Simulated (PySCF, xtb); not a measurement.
Al(F)(Me)(NCO) (C2H3AlFNO), SMILES [CH3][Al]([F])[N]=C=O.

GFN2-xTB (xtb) at its own geometry gives an orbital gap of 4.70 eV and a dipole moment of 3.84 D.

Coordinates come from a r2SCAN-D4/def2-SVP optimisation. The structure was generated by enumeration; whether it is a known compound was not checked. The values are those of a single conformer.

Q: What does PBE/def2-TZVP in PySCF give? (The exact figures need the calculation; the answer reports its results.)

A: gap 5.67 eV (levels -7.31 and -1.64 eV), dipole 2.69 D.
